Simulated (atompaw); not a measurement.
## Building the PAW (atompaw) potential for molybdenum (PBEsol, scalar-relativistic).

Mo, PAW, made with atompaw 4.2.0.5 (PBEsol, scalar-relativistic). Core [Kr], reference 4d5 5s1 5p0. Waves: 5s (bound): rc 3.00 bohr; 5s channel at 1.75 Ry: rc 3.00 bohr; 5p (bound, empty): rc 3.00 bohr; 5p channel at 1.25 Ry: rc 3.00 bohr; 4d (bound): rc 3.00 bohr; 4d channel at 3 Ry: rc 3.00 bohr. Local part: troulliermartins scheme with l = 3 at 0.5 Ry, radius 2.65 bohr. Core correction: smooth core density matched at 1.90 bohr. Augmentation charge: sinc compensation charge, radius 2.95 bohr; PAW radius 3.00 bohr; waves and projectors: custom polynom2 7 10 vanderbiltortho.

All-electron outer shells of the reference configuration (PBEsol, scalar-relativistic, ld1.x):

| shell | level (eV) | outermost node (bohr) | outermost maximum (bohr) |
| --- | --- | --- | --- |
| 4s | -64.30 | 0.51 | 0.99 |
| 4p | -38.46 | 0.52 | 1.06 |
| 5s | -4.12 | 1.34 | 2.93 |
| 4d | -3.77 | 0.53 | 1.38 |
| 5p | -1.01 | 1.54 | 4.05 |

Calculated quality:

- Cutoffs needed: 18 Ry and 40 Ry (the cutoffs (Ry, on a coarse ladder) from which the occupation-weighted sum of valence levels, in a spherical-Bessel basis at the reference potential, stays within 10 and 1 mRy of its value at 400 Ry)
- Ghost test: ghost state, extra bound levels that the all-electron valence spectrum of the same l lacks: s at -4.1 eV; a true bound ghost makes a file unfit for plane-wave use (spherical-Bessel basis up to 400 Ry, 20 bohr box)
- Lowest eigenvalue of the overlap operator: 0.80 (s channel)
- Overlap eigenvalues printed by atompaw (projector basis): 0.051, 0.41, 0.49, 19, 657, 2.07e+09
- Share of each valence orbital outside the PAW sphere: 5s 62 %, 5p 88 %, 4d 14 %

Generation and tests took about 9.3 s on one core of a shared server CPU.
